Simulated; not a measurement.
Total energies of dibenziodolium mesylate, `CS(=O)(=O)[O-].c1ccc2c(c1)[I+]c1ccccc1-2` from the program at PBE0-D4/def2-TZVP, gas phase (1 Eh = 27.2114 eV = 2625.5 kJ/mol). The reference geometry is relaxed at PBE-D4/def2-SVP.

| state | geometry | energy (Eh) |
| --- | --- | --- |
| charge 0 singlet | reference | -1422.88150 |
| charge 1 doublet | reference | -1422.56912 |
| charge -1 doublet | reference | -1422.90635 |
| charge -1 doublet | relaxed at PBE-D4/def2-SVP | -1422.94334 |
| free C atom (triplet) | – | -37.80537 |
| free S atom (triplet) | – | -397.97371 |
| free O atom (triplet) | – | -75.01860 |
| free H atom (doublet) | – | -0.50104 |
| free I atom (doublet) | – | -297.69312 |

In the def2 sets I takes a core potential; there is no spin–orbit coupling. Single mean-field runs in def2-TZVP are fitted with def2-universal-jkfit.

(1) Work out the vertical ionisation energy to the doublet.

(2) Work out the vertical electron affinity, to the doublet.

(3) Give the fundamental gap IE − EA, the Mulliken electronegativity (IE + EA)/2 and the hardness (IE − EA)/2.

(4) How much does the charge -1 doublet relax, and what is the adiabatic electron affinity?

(5) What is the binding energy per atom against free atoms?

(1) E(charge 1 doublet) − E(charge 0 singlet) = -1422.56912 − (-1422.88150) = 0.31238 Eh = 8.50 eV. For comparison, −ε of the highest occupied level is 7.12 eV at this level, 1.38 eV less.

(2) E(charge 0 singlet) − E(charge -1 doublet) = -1422.88150 − (-1422.90635) = 0.02485 Eh = 0.68 eV. The basis lacks diffuse functions, which makes affinities too small.

(3) From the values in Eh: IE − EA = 0.31238 − 0.02485 = 0.28753 Eh = 7.82 eV; (IE + EA)/2 = 4.59 eV; (IE − EA)/2 = 3.91 eV. The HOMO–LUMO gap of the same run is 5.17 eV, 2.65 eV smaller than the fundamental gap.

(4) Relaxation: -1422.90635 − (-1422.94334) = 0.03699 Eh = 1.01 eV. Adiabatic electron affinity: 0.06184 Eh = 1.68 eV, without zero-point energy. Bonds change on the way (1 lost, 0 formed), so the relaxed form is another species. 

(5) Atoms: 13 × (-37.80537) + 1 × (-397.97371) + 3 × (-75.01860) + 11 × (-0.50104) + 1 × (-297.69312) = -1417.70388 Eh. Binding: -1417.70388 − (-1422.88150) = 5.17762 Eh = 140.89 eV, or 4.86 eV for each of 29 atoms (no zero-point energy, no counterpoise term).

At PBE0-D4/def2-TZVP the highest occupied level of the charge -1 doublet lies above zero (up to 0.70 eV). By energy differences its removal costs 0.68 eV (vertical, to the charge 0 singlet, at PBE0-D4/def2-TZVP); self-interaction error and the lack of diffuse functions both raise the level.

Timing: 4 timed runs behind this (PBE0-D4/def2-TZVP single point; inputs of 29 atoms) needed 6 to 38 s of wall time each, on one NVIDIA H100 GPU, with 2 threads of AMD EPYC 7R13. Launch command: `dft run in.yaml --threads 2 --pin off --events-out ev --progress --plain --max-ram 20480MiB --backend cuda --devices 0, --max-vram 18GiB`. The hosts and some GPUs were shared with other jobs. The program was a development build.
